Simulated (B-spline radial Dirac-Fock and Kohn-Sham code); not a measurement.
Magnetic form factor of the 4d shell of Md⁵⁷⁺

System: Md⁵⁷⁺, configuration [Kr] 4d8.

The run's input, task.json:

```json
{"items": [{
  "Z": 101,
  "q": 57,
  "cfg": [[1, 0, 2], [2, 0, 2], [2, 1, 6], [3, 0, 2], [3, 1, 6], [3, 2, 10], [4, 0, 2], [4, 1, 6], [4, 2, 8]],
  "A": 258,
  "rrms": 5.8921,
  "do": ["scatter"],
  "s": [0.0, 0.05, 0.1, 0.15, 0.2, 0.25, 0.3, 0.35, 0.4, 0.45, 0.5, 0.6, 0.7, 0.8, 0.9, 1.0, 1.1, 1.2, 1.4, 1.6, 1.8, 2.0, 2.5, 3.0, 3.5, 4.0, 5.0, 6.0],
  "pz": [0, 0.1, 0.13, 0.18, 0.24, 0.32, 0.43, 0.58, 0.77, 1.0, 1.4, 1.9, 2.5, 3.3, 4.4, 6.0, 8.0, 11.0, 14.0, 19.0, 26.0],
  "hv_scatter": [1000, 10000, 17479.3, 20000, 50000, 100000, 500000, 1000000]
}]}
```

Command: `python xray_run.py task.json out`

Calculated with a radial finite-basis atomic code, using relativistic Hartree-Fock (Dirac-Fock) wave functions, averaged over the configuration. ⟨j_K⟩ is the integral of the 4d radial density with the spherical Bessel function j_K(4πsr), s = sin θ/λ.

```
s (Å⁻¹)    ⟨j0⟩    ⟨j2⟩    ⟨j4⟩
      0  1.0000  0.0000  0.0000
   0.05  0.9984  0.0006  0.0000
    0.1  0.9936  0.0025  0.0000
   0.15  0.9857  0.0057  0.0000
    0.2  0.9747  0.0101  0.0000
   0.25  0.9607  0.0156  0.0001
    0.3  0.9438  0.0222  0.0002
   0.35  0.9242  0.0299  0.0003
    0.4  0.9021  0.0384  0.0006
   0.45  0.8775  0.0478  0.0009
    0.5  0.8507  0.0579  0.0013
    0.6  0.7915  0.0798  0.0026
    0.7  0.7261  0.1031  0.0047
    0.8  0.6564  0.1268  0.0076
    0.9  0.5844  0.1500  0.0115
      1  0.5119  0.1716  0.0164
    1.1  0.4407  0.1910  0.0224
    1.2  0.3723  0.2074  0.0295
    1.4  0.2488  0.2294  0.0463
    1.6  0.1489  0.2357  0.0653
```

Radial moments of the shell: ⟨r²⟩ = 0.08684, ⟨r⁴⟩ = 0.01103, ⟨r⁶⟩ = 0.001835 in powers of bohr.
